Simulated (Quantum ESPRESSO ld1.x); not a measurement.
Values are calculated unless marked as measured or tabulated.
The sulfur ion S13+, 3 electrons, occupied as [He] 2s1.

Code: ld1.x of Quantum ESPRESSO 7.5. Model: Dirac Kohn-Sham, PBEsol, spin-unpolarised, spherical densities, point nucleus.

Energy parts (hartree):
| part | energy |
|---|---|
| total | -272.228 |
| kinetic | 274.018 |
| electron-nucleus | -562.637 |
| Hartree | 26.906 |
| exchange-correlation | -10.515 |

Orbitals (lengths in bohr, moments of r in powers of bohr; <r^-3> diverges for s and p1/2; r(max) is where P^2 peaks; r(90%) holds 90 % of the orbital's charge):
[
 {"orbital": "1s1/2", "occ.": "2", "eigenvalue (hartree)": "-111.721", "r(max)": "0.06316", "<r^-3>": "-", "r(90%)": "0.171", "<r>": "0.09604", "small-component weight": "3.27e-03"},
 {"orbital": "2s1/2", "occ.": "1", "eigenvalue (hartree)": "-24.9261", "r(max)": "0.3503", "<r^-3>": "-", "r(90%)": "0.620", "<r>": "0.4059", "small-component weight": "7.09e-04"}
]

The highest occupied level is 2s1/2 at -678.27 eV. For comparison, the ionisation energy in NIST's Atomic Spectra Database is 706.99 eV (theoretical). In exact Kohn-Sham theory the highest level is minus the ionisation energy, but local and semilocal functionals leave it too shallow, through self-interaction and a potential that decays too fast; potentials with the right tail come closer. Summed over all electrons, <r^2> = 0.2173 bohr^2, which gives a Langevin (diamagnetic) susceptibility term of -0.172 x 10^-6 cm^3/mol.

Beside tabulated values, note that spin-unpolarised runs miss the spin-polarisation part of the exchange energy of open shells.

Timing: the calculation behind this took 0.58 s of wall time on one thread (processor not recorded).
